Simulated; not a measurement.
Consider the cleavage of the Si–Si bond: `F[Si]([SiH3])(Cl)Cl` + `C=C[Si](N)(O)Cl` → `C=C[Si](N)(Cl)O[SiH3]` + `F[SiH](Cl)Cl`.

Isolated molecules relaxed with PBE0-D4/def2-TZVP; ΔE leaves out vibrations. CCSD(T)/CBS adds triple-zeta CCSD(T) − MP2 to the extrapolated MP2 energy (def2 sets, frozen cores). DFT in def2-TZVPP. One conformer a species, not always the lowest.

```csv
level,ΔE (kJ/mol),difference from CCSD(T)/CBS
PBE-D4,-79.3,30.4
r2SCAN-D4,-100.8,8.9
PBE0-D4,-90.5,19.2
ωB97X-V,-106.0,3.7
B2PLYP,-112.4,-2.7
PBE,-78.8,30.9
r2SCAN,-100.1,9.6
PBE0,-89.9,19.8
HF/def2-TZVPP,-137.1,-27.4
MP2/def2-TZVPP,-117.4,-7.7
SCS-MP2/def2-TZVPP,-122.1,-12.4
CCSD/def2-TZVPP,-114.6,-4.9
SCS-MP2/def2-QZVPP,-122.4,-12.7
HF/CBS(def2),-140.3,-30.6
MP2/CBS(def2),-116.5,-6.8
CCSD/CBS(def2),-113.7,-4.0
CCSD(T)/CBS,-109.7,0
```

Largest T1 diagnostic among the species: 0.011.

From PBE to PBE0 (25 % exact exchange), in def2-TZVPP and without D4, ΔE moves by −11.1 kJ/mol. In def2-TZVPP, CCSD(T) changes the Hartree–Fock value by +26.5 kJ/mol (the triples alone add +4.1 kJ/mol) and MP2 changes it by +19.6 kJ/mol.

CCSD(T)/CBS has its own doubt, a few kJ/mol and more with outer-core shells, so smaller differences from it don't rank the levels.

Wall times of runs on species here (5 to 15 atoms): PBE0-D4/def2-TZVPP single point (4 runs), 1.8 to 6 s each on 2 to 4 threads, plus one NVIDIA H100 GPU for 2 of the runs; PBE0-D4/def2-TZVP vibrational analysis (2 runs), 53 to 62 s each on 2 to 4 threads. The processor was AMD EPYC 7R13 (where recorded). Some hosts and some GPUs were shared with other jobs. The program was a development build.
